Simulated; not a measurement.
All-electron atom: the meitnerium ion Mt28+ in [Hg] 5f(5/2: 1, 7/2: 0) (not the ground configuration). Calculated with a radial shooting solver on a logarithmic mesh with Libxc functionals: Dirac Kohn-Sham, PBE, spin-unpolarised, spherical densities, finite nucleus; Fermi nuclear charge, rms radius 6.02 fm (estimated from 0.836 A^(1/3) + 0.57 fm).

Normalised radial functions P(r) = r R(r) (large component), r in bohr:

r,5s1/2,5f7/2
0.001816,0.3593,0.0000
0.002384,0.3847,0.0000
0.003129,0.3963,0.0000
0.004107,0.3852,0.0000
0.00539,0.3404,0.0001
0.007075,0.2505,0.0001
0.009287,0.1072,0.0004
0.01229,-0.0932,0.0011
0.01613,-0.3138,0.0029
0.02117,-0.5010,0.0074
0.02779,-0.5619,0.0183
0.03648,-0.3981,0.0431
0.04788,0.0172,0.0955
0.06284,0.5335,0.1956
0.08249,0.7907,0.3632
0.1091,0.4069,0.6006
0.1433,-0.4893,0.8218
0.188,-1.0980,0.8738
0.2468,-0.5843,0.5702
0.324,0.7994,-0.1288
0.4252,1.7578,-0.9583
0.5582,1.5228,-1.4382
0.7326,0.7053,-1.2773
0.9694,0.1621,-0.6913
1.272,0.0177,-0.2190
1.67,0.0007,-0.0345
2.192,0.0000,-0.0022

5s1/2: eigenvalue -1390.1 eV, 4 radial nodes at r = 0.0109, 0.0474, 0.125, 0.279 bohr, <r> = 0.468 bohr, 90 % of the charge inside 0.656 bohr. 5f7/2 (empty): eigenvalue -721.20 eV, 1 radial node at r = 0.310 bohr, <r> = 0.628 bohr, 90 % of the charge inside 0.909 bohr.

The calculation behind this took 0.23 s (wall time) on one thread (processor not recorded).
